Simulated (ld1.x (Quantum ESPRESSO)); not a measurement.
**mercury (Hg): TM pseudisation with PBE, fully relativistic reference atom.**

ld1.x (Quantum ESPRESSO) 7.5 was run on this input:

```
&input
   title='Hg', zed=80., rel=2, dft='PBE', iswitch=3,
   config='[Xe] 4f14 5d10 6s1 6p0 6d-2', rel_dist='average',
   nld=5, rlderiv=3.50, eminld=-3.0, emaxld=5.0, deld=0.02
 /
 &inputp
   pseudotype=2, tm=.true., lloc=0,
   nlcc=.false.,
   file_pseudopw='Hg.UPF', file_wfcaegen='ae.wfc', file_wfcncgen='nc.wfc', file_beta='beta', file_chi='chi'
 /
3
6P  2  1   0.00   0.00  3.10  3.10  0.0
6D  3  2  -2.00   0.50  3.20  3.20  0.0
6S  1  0   1.00   0.00  1.70  1.70  0.0
 &test
   configts(1)='6s1 6p0'
 /
```

Command:

```bash
ld1.x < Hg.in > Hg.out
```

Resulting log (shortened: banner, matrices, multipoles, cross overlaps and the repeated all-electron block are left out):

```
Program LD1 v.7.5
     --------------------------- All-electron run ----------------------------

     Hg
     dirac relativistic calculation

     atomic number is 80.00
     dft =PBE   lsd =0 sic =0 latt =0  beta=0.20 tr2=1.0E-14
     Exchange-correlation= PBE
                           (   1   4   3   4   0   0   0)
     mesh =1279 r(mesh) =  98.78773 a.u. xmin = -7.00 dx = 0.01250
     1 Ry =  13.60569312 eV, c = 137.03599908

     n l j   nl                  e(Ry)          e(Ha)          e(eV)
     Spin orbit split results
     1 0 0.5 1S 1( 2.00)     -6104.6002     -3052.3001    -83057.3171
     2 0 0.5 2S 1( 2.00)     -1081.5524      -540.7762    -14715.2704
     2 1 0.5 2P 1( 2.00)     -1037.5165      -518.7582    -14116.1305
     2 1 1.5 2P 1( 4.00)      -894.3345      -447.1673    -12168.0413
     3 0 0.5 3S 1( 2.00)      -257.1295      -128.5648     -3498.4254
     3 1 0.5 3P 1( 2.00)      -237.3411      -118.6706     -3229.1905
     3 1 1.5 3P 1( 4.00)      -205.6254      -102.8127     -2797.6757
     4 0 0.5 4S 1( 2.00)       -57.0511       -28.5255      -776.2196
     4 1 0.5 4P 1( 2.00)       -48.5738       -24.2869      -660.8799
     4 1 1.5 4P 1( 4.00)       -40.9160       -20.4580      -556.6901
     3 2 1.5 3D 1( 4.00)      -172.9518       -86.4759     -2353.1290
     3 2 2.5 3D 1( 6.00)      -166.1580       -83.0790     -2260.6949
     5 0 0.5 5S 1( 2.00)        -9.3304        -4.6652      -126.9467
     5 1 0.5 5P 1( 2.00)        -6.5381        -3.2691       -88.9559
     5 1 1.5 5P 1( 4.00)        -5.1971        -2.5985       -70.7097
     4 2 1.5 4D 1( 4.00)       -27.0852       -13.5426      -368.5131
     4 2 2.5 4D 1( 6.00)       -25.6579       -12.8289      -349.0934
     4 3 2.5 4F 1( 6.00)        -7.8626        -3.9313      -106.9766
     4 3 3.5 4F 1( 8.00)        -7.5545        -3.7773      -102.7844
     5 2 1.5 5D 1( 4.00)        -1.4690        -0.7345       -19.9874
     5 2 2.5 5D 1( 6.00)        -1.3314        -0.6657       -18.1144
     6 0 0.5 6S 1( 1.00)        -1.0818        -0.5409       -14.7190
     6 1 0.5 6P 1( 0.00)        -0.6140        -0.3070        -8.3538
     6 1 1.5 6P 1( 0.00)        -0.5254        -0.2627        -7.1486
     Averaged results
     1 0     1S 1( 2.00)     -6104.6002     -3052.3001    -83057.3171
     2 0     2S 1( 2.00)     -1081.5524      -540.7762    -14715.2704
     2 1     2P 1( 6.00)      -942.0618      -471.0309    -12817.4044
     3 0     3S 1( 2.00)      -257.1295      -128.5648     -3498.4254
     3 1     3P 1( 6.00)      -216.1973      -108.0986     -2941.5140
     4 0     4S 1( 2.00)       -57.0511       -28.5255      -776.2196
     4 1     4P 1( 6.00)       -43.4686       -21.7343      -591.4200
     3 2     3D 1(10.00)      -168.8755       -84.4378     -2297.6685
     5 0     5S 1( 2.00)        -9.3304        -4.6652      -126.9467
     5 1     5P 1( 6.00)        -5.6441        -2.8220       -76.7917
     4 2     4D 1(10.00)       -26.2288       -13.1144      -356.8613
     4 3     4F 1(14.00)        -7.6866        -3.8433      -104.5810
     5 2     5D 1(10.00)        -1.3865        -0.6932       -18.8636
     6 0     6S 1( 1.00)        -1.0818        -0.5409       -14.7190
     6 1     6P 1( 0.00)        -0.5549        -0.2775        -7.5503

     final scf error:  5.0E-15 reached in  34 iterations

     Etot =  -39323.535767 Ry,  -19661.767884 Ha, -535023.960163 eV

     Ekin =   45388.326726 Ry,   22694.163363 Ha,  617539.644794 eV
     Encl =  -99181.846982 Ry,  -49590.923491 Ha,-1349437.773403 eV
     Eh   =   15216.975439 Ry,    7608.487720 Ha,  207037.498084 eV
     Exc  =    -746.990950 Ry,    -373.495475 Ha,  -10163.329638 eV

     normalization and overlap integrals

     s(1S/1S) =  1.000000  <r> =   0.0166  <r2> =    0.0004  r(max) =   0.0102
     s(2S/2S) =  1.000000  <r> =   0.0692  <r2> =    0.0057  r(max) =   0.0589
     s(2P/2P) =  1.000000  <r> =   0.0569  <r2> =    0.0041  r(max) =   0.0442
     s(2P/2P) =  1.000000  <r> =   0.0656  <r2> =    0.0052  r(max) =   0.0513
     s(3S/3S) =  1.000000  <r> =   0.1801  <r2> =    0.0372  r(max) =   0.1662
     s(3P/3P) =  1.000000  <r> =   0.1704  <r2> =    0.0339  r(max) =   0.1561
     s(3P/3P) =  1.000000  <r> =   0.1863  <r2> =    0.0403  r(max) =   0.1704
     s(4S/4S) =  1.000000  <r> =   0.3990  <r2> =    0.1799  r(max) =   0.3746
     s(4P/4P) =  1.000000  <r> =   0.4011  <r2> =    0.1833  r(max) =   0.3746
     s(4P/4P) =  1.000000  <r> =   0.4353  <r2> =    0.2154  r(max) =   0.4037
     s(3D/3D) =  1.000000  <r> =   0.1621  <r2> =    0.0309  r(max) =   0.1327
     s(3D/3D) =  1.000000  <r> =   0.1670  <r2> =    0.0326  r(max) =   0.1378
     s(5S/5S) =  1.000000  <r> =   0.9026  <r2> =    0.9142  r(max) =   0.8336
     s(5P/5P) =  1.000000  <r> =   0.9725  <r2> =    1.0687  r(max) =   0.8763
     s(5P/5P) =  1.000000  <r> =   1.0694  <r2> =    1.2939  r(max) =   0.9565
     s(4D/4D) =  1.000000  <r> =   0.4425  <r2> =    0.2264  r(max) =   0.3987
     s(4D/4D) =  1.000000  <r> =   0.4536  <r2> =    0.2377  r(max) =   0.4088
     s(4F/4F) =  1.000000  <r> =   0.4793  <r2> =    0.2773  r(max) =   0.3653
     s(4F/4F) =  1.000000  <r> =   0.4860  <r2> =    0.2852  r(max) =   0.3699
     s(5D/5D) =  1.000000  <r> =   1.4362  <r2> =    2.4327  r(max) =   1.1394
     s(5D/5D) =  1.000000  <r> =   1.4972  <r2> =    2.6522  r(max) =   1.1829
     s(6S/6S) =  1.000000  <r> =   2.5126  <r2> =    7.1579  r(max) =   2.1286
     s(6P/6P) =  1.000000  <r> =   3.1929  <r2> =   11.6788  r(max) =   2.6326
     s(6P/6P) =  1.000000  <r> =   3.5630  <r2> =   14.4946  r(max) =   2.9461

     ------------------------ End of All-electron run ------------------------

     --------------------- Generating NC pseudopotential ---------------------

      Generating local pot.: lloc=0, matching radius rcloc =   1.7000

     Fully relativistic calculation: |psi|^2

     Wfc 6P LC norm =  0.99995320 SC norm =  0.00004657 missing  0.00000023

     Wfc 6P LC norm =  0.99996304 SC norm =  0.00003430 missing  0.00000265

      Wfc   6P  rcut= 3.136  Using Troullier-Martins method

      Wfc   6P  rcut= 3.136  Using Troullier-Martins method

      Wfc   6D  rcut= 3.215  Using Troullier-Martins method

      Wfc   6D  rcut= 3.215  Using Troullier-Martins method

     ------------------- End of pseudopotential generation -------------------

     Computing logarithmic derivative in   3.48770
     Computing logarithmic derivative in   3.48770
     Computing the partial wave expansion
       no projector for channel:   0
     R is outside the sphere for l=    1 j= 0.50
     R is outside the sphere for l=    1 j= 1.50
     R is outside the sphere for l=    2 j= 1.50
     R is outside the sphere for l=    2 j= 2.50

     ---------------------- Testing the pseudopotential ----------------------

     Hg
     dirac relativistic calculation

     atomic number is 80.00   valence charge is  2.00
     dft =PBE   lsd =0 sic =0 latt =0  beta=0.20 tr2=1.0E-14
     mesh =1279 r(mesh) =  98.78773 xmin = -7.00 dx = 0.01250

     n l  j  nl             e AE (Ry)       e PS (Ry)    De AE-PS (Ry)
     1 0 0.5 6S   1( 1.00)       -1.08183       -1.08182       -0.00000
     2 1 0.5 6P   1( 0.00)       -0.61400       -0.61400       -0.00000
     2 1 1.5 6P   1( 0.00)       -0.52541       -0.52541        0.00000

     eps = 1.8E-15  iter = 15

     Etot =  -39323.535767 Ry,  -19661.767884 Ha, -535023.960163 eV
     Etotps =    -1.346602 Ry,      -0.673301 Ha,     -18.321451 eV

     Ekin =       0.467831 Ry,       0.233915 Ha,       6.365160 eV
     Encl =      -1.839588 Ry,      -0.919794 Ha,     -25.028872 eV
     Ehrt =       0.358153 Ry,       0.179076 Ha,       4.872917 eV
     Ecxc =      -0.332997 Ry,      -0.166499 Ha,      -4.530655 eV

     ---------------------- End of pseudopotential test ----------------------
```

Generation and configuration tests took about 2.9 s on one core of a shared server CPU.

Transferability test of the new file with ld1.x, input:

```
&input
   title='Hg', zed=80., rel=2, dft='PBE', iswitch=2,
   config='[Xe] 4f14 5d10 6s1 6p0 6d-2', rel_dist='average'
 /
 &test
   file_pseudo='Hg.UPF', nconf=6,
   configts(1)='6s1 6p0',
   configts(2)='6s2 6p0',
   configts(3)='6s1.5 6p0',
   configts(4)='6s1 6p1',
   configts(5)='6s0 6p2',
   configts(6)='6s0 6p1'
 /
```

```bash
ld1.x < Hg.test.in > Hg.test.out
```

Pseudopotential blocks of its output, shortened (energy terms left out):

```
     ---------------------- Testing the pseudopotential ----------------------

     n l  j  nl             e AE (Ry)       e PS (Ry)    De AE-PS (Ry)
     1 0 0.5 6S   1( 1.00)       -1.08183       -1.08182       -0.00000
     2 1 0.5 6P   1( 0.00)       -0.61400       -0.61400       -0.00000
     2 1 1.5 6P   1( 0.00)       -0.52541       -0.52541        0.00000

     eps = 1.8E-15  iter = 15

     Etot =  -39323.535767 Ry,  -19661.767884 Ha, -535023.960163 eV
     Etotps =    -1.346602 Ry,      -0.673301 Ha,     -18.321451 eV

     ---------------------- End of pseudopotential test ----------------------

          ---------------------- Testing the pseudopotential ----------------------

     n l  j  nl             e AE (Ry)       e PS (Ry)    De AE-PS (Ry)
     1 0 0.5 6S   1( 2.00)       -0.50190       -0.51106        0.00916  !
     2 1 0.5 6P   1( 0.00)       -0.11419       -0.12425        0.01006  !
     2 1 1.5 6P   1( 0.00)       -0.06610       -0.07484        0.00874  !

     eps = 5.3E-15  iter = 13

     Etot =  -39324.322277 Ry,  -19662.161139 Ha, -535034.661173 eV
     Etotps =    -2.140282 Ry,      -1.070141 Ha,     -29.120025 eV
     dEtot_ae =      -0.786510 Ry
     dEtot_ps =      -0.793681 Ry,   Delta E=       0.007171 Ry

     ---------------------- End of pseudopotential test ----------------------

          ---------------------- Testing the pseudopotential ----------------------

     n l  j  nl             e AE (Ry)       e PS (Ry)    De AE-PS (Ry)
     1 0 0.5 6S   1( 1.50)       -0.78385       -0.79225        0.00840  !
     2 1 0.5 6P   1( 0.00)       -0.35285       -0.36124        0.00839  !
     2 1 1.5 6P   1( 0.00)       -0.28300       -0.29068        0.00768  !

     eps = 4.9E-15  iter = 13

     Etot =  -39324.001566 Ry,  -19662.000783 Ha, -535030.297671 eV
     Etotps =    -1.815009 Ry,      -0.907505 Ha,     -24.694462 eV
     dEtot_ae =      -0.465798 Ry
     dEtot_ps =      -0.468408 Ry,   Delta E=       0.002609 Ry

     ---------------------- End of pseudopotential test ----------------------

          ---------------------- Testing the pseudopotential ----------------------

     n l  j  nl             e AE (Ry)       e PS (Ry)    De AE-PS (Ry)
     1 0 0.5 6S   1( 1.00)       -0.61525       -0.61985        0.00460
     2 1 0.5 6P   1( 0.33)       -0.19758       -0.21226        0.01468  !
     2 1 1.5 6P   1( 0.67)       -0.13741       -0.15267        0.01526  !

     eps = 3.7E-15  iter = 13

     Etot =  -39323.883656 Ry,  -19661.941828 Ha, -535028.693426 eV
     Etotps =    -1.705801 Ry,      -0.852901 Ha,     -23.208608 eV
     dEtot_ae =      -0.347888 Ry
     dEtot_ps =      -0.359199 Ry,   Delta E=       0.011311 Ry

     ---------------------- End of pseudopotential test ----------------------

          ---------------------- Testing the pseudopotential ----------------------

     n l  j  nl             e AE (Ry)       e PS (Ry)    De AE-PS (Ry)
     1 0 0.5 6S   1( 0.00)       -0.70368       -0.68876       -0.01492  !
     2 1 0.5 6P   1( 0.67)       -0.26273       -0.27624        0.01351  !
     2 1 1.5 6P   1( 1.33)       -0.19170       -0.21100        0.01930  !

     eps = 1.2E-15  iter = 14

     Etot =  -39323.410029 Ry,  -19661.705015 Ha, -535022.249410 eV
     Etotps =    -1.252694 Ry,      -0.626347 Ha,     -17.043766 eV
     dEtot_ae =       0.125738 Ry
     dEtot_ps =       0.093908 Ry,   Delta E=       0.031830 Ry

     ---------------------- End of pseudopotential test ----------------------

          ---------------------- Testing the pseudopotential ----------------------

     n l  j  nl             e AE (Ry)       e PS (Ry)    De AE-PS (Ry)
     1 0 0.5 6S   1( 0.00)       -1.17063       -1.14267       -0.02796  !
     2 1 0.5 6P   1( 0.33)       -0.68620       -0.68933        0.00313
     2 1 1.5 6P   1( 0.67)       -0.59055       -0.60312        0.01257  !

     eps = 1.1E-15  iter =  9

     Etot =  -39322.998622 Ry,  -19661.499311 Ha, -535016.651928 eV
     Etotps =    -0.824954 Ry,      -0.412477 Ha,     -11.224077 eV
     dEtot_ae =       0.537145 Ry
     dEtot_ps =       0.521647 Ry,   Delta E=       0.015498 Ry

     ---------------------- End of pseudopotential test ----------------------
```
